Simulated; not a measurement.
Species: I II. Configuration: [Kr] 4d10 5s2 5p4. All-electron calculation, Dirac Kohn-Sham, relativistic LDA (MacDonald-Vosko exchange, VWN5 correlation), spin-unpolarised, spherical densities, finite nucleus; open shells fill j = l - 1/2 first; Fermi nuclear charge, rms radius 4.75 fm. Program: a radial shooting solver on a logarithmic mesh with Libxc functionals.

Normalised radial functions P(r) = r R(r) (large component), r in bohr:

```
   r/bohr * 4p1/2, o 4d3/2, + 5p1/2 (the largest magnitude, 1.31, reaches the edge; | marks zero, & curves that meet)
 0.001095                             &
 0.001264                             &
  0.00146                             &
 0.001673                             &
 0.001932                             &
 0.002231                             &
 0.002577                             &
 0.002976                             &
 0.003437                             &
 0.003969                             &
 0.004547                             &*
 0.005252                             &*
 0.006065                             &*
 0.007004                             &*
 0.008089                             &*
 0.009342                             o+*
  0.01079                             o+*
  0.01236                             o+*
  0.01428                             o+ *
  0.01649                             o+ *
  0.01904                             o+  *
  0.02199                             o +  *
  0.02539                             o +   *
  0.02933                             |o+    *
   0.0336                             |o +    *
   0.0388                             |o +     *
  0.04481                             | o+      *
  0.05176                             |  &      *
  0.05977                             |  &      *
  0.06903                             |  +o     *
  0.07972                             |  +  o *
  0.09134                             | +   *o
   0.1055                             |+ *     o
   0.1218                            *+         o
   0.1407                       *   + |           o
   0.1625                   *      +  |            o
   0.1876                *        +   |            o
   0.2167              *         +    |           o
   0.2483              *         +    |         o
   0.2867                  *       +  |      o
   0.3311                        *   +| o
   0.3824                          o  | +*
   0.4417                   o         |   +      *
   0.5101              o              |      +           *
   0.5891         o                   |       +                *
   0.6749      o                      |      +                   *
   0.7794     o                       |    +                    *
   0.9001      o                      |+                     *
     1.04         o                +  |                 *
    1.201             o       +       |           *
    1.387                 &           |       *
    1.601               +    o        |   *
    1.835             +         o     | *
    2.119              +           o  |*
    2.447               +           o *
    2.826                  +         o*
    3.263                    +        &
    3.769                       +     &
    4.353                         +   &
    4.987                           + &
    5.759                            +&
    6.651                             &
    7.681                             &
```

4p1/2: eigenvalue -144.02 eV, 2 radial nodes at r = 0.117, 0.366 bohr, <r> = 0.773 bohr, 90 % of the charge inside 1.13 bohr. 4d3/2: eigenvalue -60.720 eV, 1 radial node at r = 0.351 bohr, <r> = 0.915 bohr, 90 % of the charge inside 1.40 bohr. 5p1/2: eigenvalue -16.236 eV, 3 radial nodes at r = 0.116, 0.353, 0.935 bohr, <r> = 2.26 bohr, 90 % of the charge inside 3.34 bohr.

The run behind this needed 0.13 s on one thread (processor not recorded).
